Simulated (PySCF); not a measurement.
AsBFH₃, SMILES FB[AsH2]. Heavy atoms are numbered as in [BH:1]([AsH2:2])[F:5]. Hydrogens are named by the atom that carries them.

The structure is a stationary point at PBE-D3(BJ)/def2-TZVP.

Computed with CAM-B3LYP/def2-TZVPD run with PySCF.

Mulliken values depend strongly on the basis, most of all with diffuse functions as here. ESP charges are fitted to the potential on shells at 1.4 to 2.0 van der Waals radii. Atomic charges (e), one atom of each kind:

```
atom        ESP fit    IAO  meta-Löwdin  Mulliken
----------  -------  -----  -----------  --------
B1 (BH)        0.37   0.25         0.24      0.34
As2 (AsH2)    -0.15   0.10         0.04     -0.29
H on As2       0.03  -0.02         0.00      0.11
F5            -0.22  -0.30        -0.28     -0.25
H on B1       -0.08  -0.01         0.00     -0.02
```
